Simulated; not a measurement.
All-electron atom: the platinum ion Pt23+ in [Kr] 4d10 4f9 (the NIST ground configuration).

All-electron calculation, scalar-relativistic Kohn-Sham, B86b exchange with PBE correlation, spin-unpolarised, spherical densities, finite nucleus; Fermi nuclear charge, rms radius 5.427 fm. Program: a radial shooting solver on a logarithmic mesh with Libxc functionals.

Energy parts (eV):
part                       energy
total                  -494893.49
kinetic                 552306.13
electron-nucleus      -1192722.22
Hartree                 154505.16
exchange-correlation     -8982.56

Orbitals (lengths in bohr, moments of r in powers of bohr; <r^-3> diverges for s and p1/2):
orbital  occ.  eigenvalue (eV)  <r^-3>
1s          2        -79066.83       -
2s          2        -14434.57       -
2p          6        -12601.54   24240
3s          2        -3891.337       -
3p          6        -3356.927    5535
3d         10        -2777.578   692.4
4s          2        -1319.754       -
4p          6        -1139.498    1413
4d         10        -921.6971   160.4
4f          9        -681.1388   34.47
5s          0        -620.2561       -
5p          0        -554.1942   435.7

The highest occupied level is 4f at -681.14 eV. For comparison, the ionisation energy in NIST's Atomic Spectra Database is 710 eV (theoretical). In exact Kohn-Sham theory the highest level is minus the ionisation energy, but local and semilocal functionals leave it too shallow, through self-interaction and a potential that decays too fast; potentials with the right tail come closer. The electron density at the nucleus is 2.115e+06 e/bohr^3 (large components only). The density falls to 0.001 e/bohr^3 at r = 1.38 bohr.

Beside tabulated values, note that spin-unpolarised runs miss the spin-polarisation part of the exchange energy of open shells.

The calculation behind this needed 0.12 s (wall time) on one thread (processor not recorded).
